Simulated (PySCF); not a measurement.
## Two-component Hartree-Fock for Ac⁺ (actinium, charge +1)

Start: [Rn] 7s2. Calculated with PySCF 2.14 in dyall-v2z with one added diffuse shell each of s, p, d, f type (27s24p18d11f, 266 functions): generalised Hartree-Fock with the X2C-1e Hamiltonian and a Gaussian nucleus; spin-orbit coupling (SO) screened by Boettger's factors.

```
spinor shell  electrons  ε, screened SO (eV)  weight of nominal j (screened SO)  rms radius, screened SO (bohr)
       1s1/2          2            -107355.2                              1.000                          0.0161
       2s1/2          2             -19990.4                              1.000                          0.0650
       2p1/2          2             -19232.5                              1.000                          0.0546
       2p3/2          4             -15978.8                              1.000                          0.0638
       3s1/2          2              -5071.5                              1.000                           0.166
       3p1/2          2              -4728.0                              1.000                           0.158
       3p3/2          4              -3975.7                              1.000                           0.176
       3d3/2          4              -3429.9                              1.000                           0.153
       3d5/2          6              -3274.3                              1.000                           0.158
       4s1/2          2              -1309.6                              1.000                           0.359
       4p1/2          2              -1155.2                              1.000                           0.359
       4p3/2          4              -959.75                              1.000                           0.395
       4d3/2          4              -711.23                              1.000                           0.397
       4d5/2          6              -674.07                              1.000                           0.408
       4f5/2          6              -345.81                              1.000                           0.407
       5s1/2          2              -300.25                              1.000                           0.760
       5p1/2          2              -239.58                              1.000                           0.798
       5p3/2          4              -195.81                              1.000                           0.878
       5d3/2          4              -103.86                              1.000                            1.01
       5d5/2          6              -97.205                              1.000                            1.04
       6s1/2          2              -57.413                              1.000                            1.71
       6p1/2          2              -38.150                              1.000                            1.91
       6p3/2          4              -30.559                              1.000                            2.15
       7s1/2          2              -10.695                              1.000                            4.35
```

**Question.** Where does 4f7/2 lie, and what is the 4f spin-orbit splitting (screened SO)?

**Answer.** At -336.62 eV, 9.189 eV above 4f5/2.

| quantity | screened SO |
| --- | --- |
| E (hartree) | -25748.29619 |
| M_J | 0 |
| ⟨J²⟩ | 0.000 |
| ⟨L²⟩ | 0.357 |
| ⟨S²⟩ | 0.357 |

Breit and QED terms are absent; they matter most for the inner s and p1/2 levels.

Densities and radii are taken from the X2C orbitals without a picture-change correction, which distorts them close to the nucleus.

The PySCF run behind this took 20 s on 8 threads of Intel Xeon 6975P-C. The host was shared with other jobs. Work shared with other runs, such as the integrals, isn't counted.
